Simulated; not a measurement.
Spin states of RuH, started linear. Each multiplicity (2, 4, 6) was relaxed separately from this start (or a copy with other small noise):

```xyz
2

Ru    -0.0374    -0.0050    -0.8950
H      0.0374     0.0050     0.8950
```

Charge 0. Energies are electronic, without zero-point terms. Only these multiplicities were tried. The multiplicity alone is fixed; the spatial state is the one that the search reached.

Results with B3LYP (VWN5)/def2-TZVP with def2 ECPs (unrestricted):

```csv
state,ΔE (kcal/mol),<S²>,point group,bonding,Hessian
doublet,14.3,1.70,C∞v,same bonds,minimum
quartet,0.0,3.76,C∞v,same bonds,minimum
sextet,37.2,8.75,C∞v,same bonds,minimum
```

- doublet: Bond lengths (Å): Ru1–H2 1.591.
- quartet: Distances (Å): Ru1–H2 1.600.
- sextet: Bond lengths (Å): Ru1–H2 1.772.

Spin–orbit coupling is left out, which matters for heavy atoms.
doublet: <S²> is 1.70 against 0.75 for a pure state, so the energy is that of a mixture of spin states.
